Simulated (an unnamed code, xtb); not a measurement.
**Two structures of CH5AlOSi**

Structure I: a singlet given by its coordinates. Structure II: `[CH3][Al]1[O][SiH2]1`, a singlet. Both are isolated molecules in the gas phase, relaxed with B3LYP-D3(BJ)/6-311G**.

I (Å):

```json
{"atom": "C", "x (Å)": "-0.4054", "y (Å)": "-1.6590", "z (Å)": "-0.8002"}
{"atom": "Al", "x (Å)": "-0.4129", "y (Å)": "-0.3814", "z (Å)": "-2.3146"}
{"atom": "O", "x (Å)": "0.7926", "y (Å)": "0.5786", "z (Å)": "-1.4830"}
{"atom": "Si", "x (Å)": "0.8859", "y (Å)": "-0.4376", "z (Å)": "-0.1359"}
{"atom": "H", "x (Å)": "-0.0405", "y (Å)": "-2.6679", "z (Å)": "-1.0064"}
{"atom": "H", "x (Å)": "-1.3252", "y (Å)": "-1.7394", "z (Å)": "-0.2164"}
{"atom": "H", "x (Å)": "-1.0566", "y (Å)": "-0.0800", "z (Å)": "-3.7153"}
{"atom": "H", "x (Å)": "2.2458", "y (Å)": "-1.0117", "z (Å)": "0.0288"}
{"atom": "H", "x (Å)": "0.4843", "y (Å)": "0.2617", "z (Å)": "1.1114"}
```

Close contacts (Å): C1–Al2 1.98, C1–Si4 1.90, Al2–O3 1.75, Al2–Si4 2.54, O3–Si4 1.69, C1–H5 1.09, C1–H6 1.09, Al2–H7 1.57, Si4–H8 1.49, Si4–H9 1.49.

II (Å):

```xyz
9

C    -0.3812   -2.7394   -0.5951
Al    0.0274   -0.8452   -0.8025
O     1.0837   -0.0004   -1.9211
Si    0.5241    1.3776   -1.0738
H    -0.1940   -3.0773    0.4282
H     0.2326   -3.3371   -1.2747
H    -1.4337   -2.9398   -0.8173
H     1.5889    2.1407   -0.3654
H    -0.2211    2.3570   -1.9124
```

**Question.** Estimate which is lower in electronic energy at CCSD(T)/def2-SVP + ΔMP2/def2-TZVPP, and by roughly how much.

**Answer.** The CCSD(T)/def2-SVP + ΔMP2/def2-TZVPP calculation puts structure I lower, by 26.2 kcal/mol.

The same difference at several levels:

| level | geometry | E(II) − E(I) (kcal/mol) | departure from the last row (kcal/mol) | job, with rough time for the two |
| --- | --- | --- | --- | --- |
| GFN2-xTB | GFN2-xTB | +29.2 | +3.1 | optimisation |
| HF/STO-3G | GFN2-xTB | +55.1 | +29.0 | single point, 0.24 s |
| r2SCAN-D4/def2-SVP | GFN2-xTB | +22.4 | −3.7 | single point, 3.1 s |
| B3LYP-D3(BJ)/6-311G** | B3LYP-D3(BJ)/6-311G** | +24.8 | −1.3 | optimisation, 29 s |
| HF/def2-SVP | B3LYP-D3(BJ)/6-311G** | +29.8 | +3.6 | part of the CCSD(T) run |
| MP2/def2-SVP | B3LYP-D3(BJ)/6-311G** | +27.0 | +0.8 | part of the CCSD(T) run |
| CCSD(T)/def2-SVP | B3LYP-D3(BJ)/6-311G** | +25.2 | −0.9 | single point |
| CCSD(T)/def2-SVP + ΔMP2/def2-TZVPP | B3LYP-D3(BJ)/6-311G** | +26.2 |  | single point, 12 s |

None of the levels shown reverses the order. The largest departure from CCSD(T)/def2-SVP + ΔMP2/def2-TZVPP is that of HF/STO-3G, 29.0 kcal/mol. A small imaginary or near-zero mode remains, so no thermal terms are given. The last row adds to CCSD(T) the change of the MP2 difference between the two basis sets, here +0.9 kcal/mol.

The correlated steps freeze 12 core orbitals. Codes used: unnamed code, xtb 6.7.1; the last row on 2 threads of Arm Neoverse V1 on a shared host.
